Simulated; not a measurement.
Values are calculated unless marked as measured or tabulated.
Valence configurations of Th III (all share [Rn]). Level of theory: Dirac Kohn-Sham, BLYP, spin-unpolarised, spherical densities, finite nucleus; open shells are shared between the two j in proportion to 2j + 1; Fermi nuclear charge, rms radius 5.7848 fm (a radial shooting solver on a logarithmic mesh with Libxc functionals). Energies are relative to 5f1 6d1; eigenvalues in eV.

| valence | E (eV) | e(5f5/2) | e(5f7/2) | e(6d3/2) | e(6d5/2) | e(7p1/2) |
|---|---|---|---|---|---|---|
| 5f1 6d1 | 0.000 | -13.735 | -13.139 | -14.011 | -13.429 | - |
| 6d1 7s1 | 0.470 | - | - | -16.175 | -15.475 | - |
| 5f1 7s1 | -0.601 | -15.107 | -14.497 | - | - | - |
| 5f1.5 6d0.5 | 0.328 | -12.434 | -11.875 | -13.470 | -12.924 | - |
| 6d1 7s0.5 7p0.5 | 2.864 | - | - | -16.629 | -15.917 | -12.169 |
| 7s1 7p1 | 5.660 | - | - | - | - | -13.005 |
| 5f0.5 6d1.5 | 0.076 | -15.156 | -14.522 | -14.578 | -13.958 | - |
| 5f1.5 7s0.5 | -0.103 | -13.070 | -12.504 | - | - | - |
| 5f1 7p1 | 3.968 | -16.236 | -15.619 | - | - | -11.999 |
| 6d2 | 0.601 | - | - | -15.161 | -14.500 | - |

NIST lists [Rn] 5f1 6d1 as the ground configuration; this level of theory puts 5f1 7s1 lower, by 0.601 eV. The energies are those of spherical spin-averaged densities, not of single terms.

Cost: 10 timed runs behind this needed 0.2 to 0.24 s of wall time each (median 0.22 s), on one thread (processor not recorded).
